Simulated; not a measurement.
Values are calculated unless marked as measured or tabulated.
Species: Be3+. Configuration: 1s0.5 2p0.5 (fractional occupations, a model configuration).

Code: a radial shooting solver on a logarithmic mesh with Libxc functionals. Model: scalar-relativistic Kohn-Sham, exchange-only PBE, spin-unpolarised, spherical densities, finite nucleus; Fermi nuclear charge, rms radius 2.519 fm; without spin polarisation the odd electron is poorly described.

Energy parts (eV):
total: -134.390
kinetic: 134.443
electron-nucleus: -270.360
Hartree: 17.002
exchange: -15.474

Orbitals (lengths in bohr, moments of r in powers of bohr; r(max) is where P^2 peaks):
[
 {"orbital": "1s", "occ.": "0.5", "eigenvalue (eV)": "-201.2655", "r(max)": "0.2463"},
 {"orbital": "2s", "occ.": "0", "eigenvalue (eV)": "-42.9744", "r(max)": "1.361"},
 {"orbital": "2p", "occ.": "0.5", "eigenvalue (eV)": "-41.2055", "r(max)": "1.072"}
]

The highest occupied level is 2p at -41.205 eV. The configuration is held as typed, so some empty levels lie below it. The electron density at the nucleus is 10.65 e/bohr^3 (large components only).

Cost: the run behind this took 0.04 s of wall time on one thread (processor not recorded).
